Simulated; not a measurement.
`CC[SiH2]F` + `C[NH][GeH3]` → `C[N]([GeH3])[SiH2]F` + `CC` at 400 K and 1 bar (ligand exchange at the Si–C bond).

Isolated molecules relaxed with PBE0-D4/def2-TZVP; ΔE leaves out vibrations. CBS: MP2 limit from def2 TZ/QZ plus the TZ coupled-cluster correction, frozen cores. This one scheme is used for every species. For Ge outer-core shells are correlated without core-valence functions, which leaves a few kJ/mol of doubt a bond. Scalar relativity is left out up to krypton. One conformer a species, not always the lowest.

```tsv
species	CCSD(T)/CBS energy (Eh)	H − E (kJ/mol)	S (J/(mol·K))
`CC[SiH2]F`	-469.26003	252.8	349.8
`C[NH][GeH3]`	-2173.06430	229.8	337.7
`C[N]([GeH3])[SiH2]F`	-2562.63827	270.7	423.6
`CC`	-79.71954	213.5	244.3
```

H − E and S are ideal-gas, rigid-rotor, harmonic terms from PBE0-D4/def2-TZVP, for one conformer and one mirror image of each species. 1 Eh = 2625.50 kJ/mol, R = 8.31446 J/(mol·K).

Question: By hand: ΔE, ΔH, ΔS and ΔG.

Answer: ΔE = (-2562.63827) + (-79.71954) − (-469.26003) − (-2173.06430) = -0.03348 Eh = -87.9 kJ/mol. Δ(H − E) = 270.7 + 213.5 − 252.8 − 229.8 = 1.6, so ΔH = -86.3 kJ/mol. ΔS = 423.6 + 244.3 − 349.8 − 337.7 = -19.6 J/(mol·K). ΔG = -86.3 − 400 × (-19.6)/1000 = -78.5 kJ/mol.

Question: By hand: the equilibrium constant, and the temperature at which ΔG would vanish if ΔH and ΔS stayed fixed.

Answer: log₁₀ K = −ΔG/(RT ln 10) = 10.3. ΔG = 0 at ΔH/ΔS = 4403 K, far beyond where these terms or the molecules hold.

ΔH outweighs TΔS. A doubt of 5 kJ/mol in ΔE shifts log₁₀ K by 0.7 here. Other conformers and mirror images would add mixing entropy, several J/(mol·K) or more a flexible species. Modes under 60 cm⁻¹, often nearly free rotors, make the harmonic entropy too high. These are equilibria of isolated gas molecules and say nothing of rates. Largest T1 diagnostic: 0.012 (customary marks: 0.02 for closed shells, 0.045 for open ones).

Wall-clock times of runs on species here (8 to 13 atoms): PBE0-D4/def2-TZVP relaxation (4 runs), 2.7 to 35 s each on 2 threads, plus one NVIDIA H100 GPU for 2 of the runs; PBE0-D4/def2-TZVP vibrational analysis (4 runs), 20 s to 2.8 min each on 2 threads, plus one NVIDIA H100 GPU for 2 of the runs. The processor was AMD EPYC 7R13 (where recorded). Some hosts and some GPUs were shared, so the times are rough. The program was a development build.
